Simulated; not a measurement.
Species: the neodymium ion Nd43+. Configuration: [He] 2s2 2p4 3s2 3p5 4p2 (not the ground configuration).

Method: scalar-relativistic Kohn-Sham, PBE, spin-polarised, spherical densities, finite nucleus; open shells are filled with parallel spins first (spin-orbit coupling, left out, can overturn this in heavy ions); Fermi nuclear charge, rms radius 4.9123 fm; computed with a radial shooting solver on a logarithmic mesh with Libxc functionals.

Energy parts (hartree):
total: -7455.5132
kinetic: 8042.8096
electron-nucleus: -16276.4271
Hartree: 896.3069
exchange-correlation: -118.2026

Orbitals (lengths in bohr, moments of r in powers of bohr; <r^-3> diverges for s and p1/2; r(max) is where P^2 peaks):
| orbital | occ. | eigenvalue (hartree) | <r^-3> | <r> | r(max) |
|---|---|---|---|---|---|
| 1s up | 1 | -1712.913 | - | 0.02361 | 0.01510 |
| 1s down | 1 | -1711.885 | - | 0.02360 | 0.01509 |
| 2s up | 1 | -365.3729 | - | 0.09880 | 0.08442 |
| 2s down | 1 | -363.8271 | - | 0.09893 | 0.08450 |
| 2p up | 3 | -340.2440 | 9488 | 0.08640 | 0.06777 |
| 2p down | 1 | -338.4010 | 9458 | 0.08657 | 0.06788 |
| 3s up | 1 | -140.4384 | - | 0.2396 | 0.2265 |
| 3s down | 1 | -139.8548 | - | 0.2399 | 0.2270 |
| 3p up | 3 | -132.5675 | 2470 | 0.2323 | 0.2180 |
| 3p down | 2 | -131.9247 | 2462 | 0.2327 | 0.2186 |
| 3d up | 0 | -124.1503 | 368.5 | 0.2034 | 0.1719 |
| 3d down | 0 | -123.4286 | 364.5 | 0.2040 | 0.1726 |
| 4s up | 0 | -72.71964 | - | 0.4532 | 0.4554 |
| 4s down | 0 | -72.05710 | - | 0.4534 | 0.4555 |
| 4p up | 2 | -69.47589 | 926.9 | 0.4522 | 0.4549 |
| 4p down | 0 | -68.79734 | 927.9 | 0.4525 | 0.4551 |
| 4f up | 0 | -62.90365 | 41.45 | 0.3810 | 0.3357 |
| 4f down | 0 | -62.40157 | 41.60 | 0.3802 | 0.3348 |
| 5p up | 0 | -42.69194 | 448.5 | 0.7408 | 0.7796 |

The highest occupied level is 4p up at -1890.5 eV. The configuration is held as typed, so some empty levels lie below it. The spin density at the nucleus is -53.2 e/bohr^3 (1s -191.5, 2s 109.3, 3s 29.0). The density falls to 0.001 e/bohr^3 at r = 1.03 bohr. The electron density at the nucleus is 4.754e+05 e/bohr^3 (large components only). Summed over all electrons, <r^2> = 0.9665 bohr^2, which gives a Langevin (diamagnetic) susceptibility term of -0.766 x 10^-6 cm^3/mol. Spin moment in Bohr magnetons: 5.

Run time: the run behind this took 0.17 s of wall time on one thread (processor not recorded).
